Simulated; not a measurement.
Input (B3LYP-D3(BJ)/def2-TZVP) for BaCl2 in a triplet state, an excited state (the ground state is a closed-shell singlet). The relaxation starts from a nearly linear geometry and stays there; no frequencies were computed to check that it is a minimum:

Input:
```yaml
crystal:
  periodic: [false, false, false]
  atoms:
    - {symbol: Ba, position_ang: [-0.02171941, 0.01312082, -0.02731275]}
    - {symbol: Cl, position_ang: [1.94836104, 0.51917054, -1.81909356]}
    - {symbol: Cl, position_ang: [-1.94863357, -0.48509440, 1.81285573]}
basis:
  gaussian:
    orbitals: def2-TZVP
hamiltonian:
  xc: b3lyp
  dispersion: d3bj
magnetization: {spin_polarized: true, initial_magnetization: 2}
relax: {f_tol: 0.002, max_steps: 150}
```

Output:

```
WARN dft: RAYON_NUM_THREADS=1 ignored (pool sized by the plan → 1); use --threads N
Functional definition: B3LYP
integrals: 0.04 GiB planned
813 factors; their error is unknown
mean field: 0.50 GiB planned
mean field evaluation 1: about -25740.6229 eV, gradient 1.2e1 eV
mean field evaluation 2: about -25740.8054 eV, gradient 1.2e1 eV
mean field evaluation 4: about -25741.3564 eV, gradient 4.2e-1 eV
mean field evaluation 8: about -25741.3573 eV, gradient 1.7e-2 eV
mean field evaluation 16: about -25741.4198 eV, gradient 2.2e-4 eV
mean field evaluation 32: about -25741.0194 eV, gradient 3.9e0 eV
mean field -25741.41977886 eV, -945.9797287122 hartree, gradient 1.6e-5 eV, S^2 2.004589; 6 other end points of the search recorded, 0 dependent functions left out
the calculation of the forces begins
reference -25741.42002755 eV, -945.9797378512 hartree; 23, 21 occupied and 91, 93 virtual orbitals, 813 factors
relax step   1: F+E_penalty+E_count = -25741.54798448 eV  Δ(F+E_penalty+E_count) = +0.000e0 eV  max|allowed force component| = 3.739e-1 eV/Å  Δτ_max = 0.0000 Å  (95 SCF iters, accepted)
these checks for a lower state are left out or cut short: starts, cluster_reference, orbital_swaps, neighbouring_geometries, increment
integrals: 0.04 GiB planned
813 factors; their error is unknown
mean field: 0.50 GiB planned
mean field -25741.46937364 eV, -945.9815512868 hartree, gradient 1.4e-5 eV, S^2 2.004889; 0 other end points of the search recorded, 0 dependent functions left out
the calculation of the forces begins
reference -25741.46962530 eV, -945.9815605351 hartree; 23, 21 occupied and 91, 93 virtual orbitals, 813 factors
relax step   2: F+E_penalty+E_count = -25741.59651388 eV  Δ(F+E_penalty+E_count) = -4.853e-2 eV  max|allowed force component| = 1.035e-1 eV/Å  Δτ_max = 0.0755 Å  (61 SCF iters, accepted)
these checks for a lower state are left out or cut short: starts, cluster_reference, orbital_swaps, neighbouring_geometries, increment
integrals: 0.04 GiB planned
813 factors; their error is unknown
mean field: 0.50 GiB planned
mean field evaluation 64: about -25741.4748 eV, gradient 3.4e-6 eV
mean field -25741.47481742 eV, -945.9817513421 hartree, gradient 3.4e-6 eV, S^2 2.005050; 0 other end points of the search recorded, 0 dependent functions left out
the calculation of the forces begins
reference -25741.47507067 eV, -945.9817606487 hartree; 23, 21 occupied and 91, 93 virtual orbitals, 813 factors
relax step   3: F+E_penalty+E_count = -25741.60141458 eV  Δ(F+E_penalty+E_count) = -4.901e-3 eV  max|allowed force component| = 1.349e-2 eV/Å  Δτ_max = 0.0405 Å  (65 SCF iters, accepted)
these checks for a lower state are left out or cut short: starts, cluster_reference, orbital_swaps, neighbouring_geometries, increment
integrals: 0.04 GiB planned
813 factors; their error is unknown
mean field: 0.50 GiB planned
mean field -25741.47485349 eV, -945.9817526673 hartree, gradient 1.3e-6 eV, S^2 2.005031; 0 other end points of the search recorded, 0 dependent functions left out
the calculation of the forces begins
reference -25741.47510655 eV, -945.9817619671 hartree; 23, 21 occupied and 91, 93 virtual orbitals, 813 factors
relax step   4: F+E_penalty+E_count = -25741.60151284 eV  Δ(F+E_penalty+E_count) = -9.825e-5 eV  max|allowed force component| = 4.716e-4 eV/Å  Δτ_max = 0.0063 Å  (68 SCF iters, accepted)
integrals: 0.04 GiB planned
813 factors; their error is unknown
mean field: 0.50 GiB planned
mean field evaluation 96: about -25741.4749 eV, gradient 5.0e-4 eV
mean field evaluation 128: about -25741.4749 eV, gradient 2.8e-3 eV
mean field evaluation 160: about -25741.2543 eV, gradient 2.2e-2 eV
mean field evaluation 192: about -25741.4558 eV, gradient 5.6e-1 eV
mean field -25741.47485349 eV, -945.9817526673 hartree, gradient 1.3e-6 eV, S^2 2.005031; 15 other end points of the search recorded, 0 dependent functions left out
the calculation of the forces begins
reference -25741.47510655 eV, -945.9817619671 hartree; 23, 21 occupied and 91, 93 virtual orbitals, 813 factors
Total energy: -25741.60176590 eV, -945.9864166124 hartree
Atom 0 at    -0.008638     0.015495    -0.012652 Å, force     0.000419     0.000076     0.000472 eV/Å
Atom 1 at     2.021628     0.538550    -1.900804 Å, force    -0.000360    -0.000077    -0.000096 eV/Å
Atom 2 at    -2.034983    -0.506848     1.879905 Å, force    -0.000059     0.000001    -0.000376 eV/Å
Dipole moment:    -0.000153    -0.000028    -0.000172 e Å
```
